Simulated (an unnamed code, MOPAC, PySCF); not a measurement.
Ti2O4 started as a ring, neutral singlet in the gas phase. The multiplicity was assumed; other spin states weren't computed.

Cartesian coordinates (Å):
```xyz
6

Ti     1.3530     0.0052    -0.0568
Ti    -1.3530    -0.0052     0.0568
O     -0.0045     1.2491     0.0052
O      0.0045    -1.2491    -0.0052
O      2.2323     0.0026     1.3072
O     -2.2323    -0.0026    -1.3072
```
Charge 0, spin multiplicity 1.

All levels are single points at this geometry (PBE-D3(BJ)/def2-SVP); Pople sets use spherical d functions. Orbital energies aren't observables, and empty levels follow the basis.

```
level                                  HOMO (eV)  LUMO (eV)  gap (eV)  dipole (D)  vertical IE, Delta-SCF (eV)
-------------------------------------  ---------  ---------  --------  ----------  ---------------------------
B3LYP-D3(BJ)/def2-TZVP in unnamed          -7.99      -3.01      4.98        0.00                        10.12
PBE-D3(BJ)/def2-TZVP in unnamed            -6.75      -3.50      3.25        0.00                         9.69
PBE0-D3(BJ)/def2-TZVP in unnamed           -8.20      -2.63      5.58        0.00                            –
r2SCAN-D4/def2-TZVP in unnamed             -7.04      -3.28      3.76        0.00                            –
B3LYP/6-31G* (LANL2DZ on Ti) in PySCF      -7.98      -3.01      4.97        0.00                        10.41
HF/6-31G* (LANL2DZ on Ti) in PySCF        -12.01      -0.57     11.45        0.00                            –
PM6 in MOPAC                              -11.88      -2.81      9.08        0.00                            –
PM7 in MOPAC                              -11.09      -2.31      8.78        0.00                            –
```

The unnamed code is a first-principles code.
